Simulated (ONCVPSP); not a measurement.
# P (Z = 15): ONCV pseudisation with PBE, non-relativistic reference atom.

| Quantity | Value |
| --- | --- |
| Element | phosphorus (P) |
| Generator | ONCVPSP 4.0.1 |
| Type | optimised norm-conserving Vanderbilt (ONCV) |
| Functional | PBE |
| Relativity | non-relativistic |
| Frozen core | [Ne] |
| Valence charge | 5 |
| Reference configuration | 3s2 3p3 |
| Partial waves | 3s: rc 1.20 bohr, ncon 4, nbas 7, qcut 5.3 1/bohr, 1 projector; 3p: rc 1.70 bohr, ncon 3, nbas 6, qcut 5.8 1/bohr, 2 projectors, debl 1.9 Ha; d scattering state at 0.17 Ha: rc 1.35 bohr, ncon 4, nbas 8, qcut 8.4 1/bohr, 1 projector |
| Local potential | polynomial inside 0.95 bohr (lpopt 5, dvloc0 0 Ha) |
| Core correction | none |

Q: Does the generator finish with these settings?

A: No. ONCVPSP 4.0.1 stopped with "optimize: ERROR ps0norm > uunorm, code will stop": the continuity conditions at rc already need more norm inside rc than the all-electron wave has, so norm conservation cannot be met. It happened in the s channel.

Run time: the ONCVPSP run behind this lasted 0.17 s of wall time on one thread (processor not recorded).
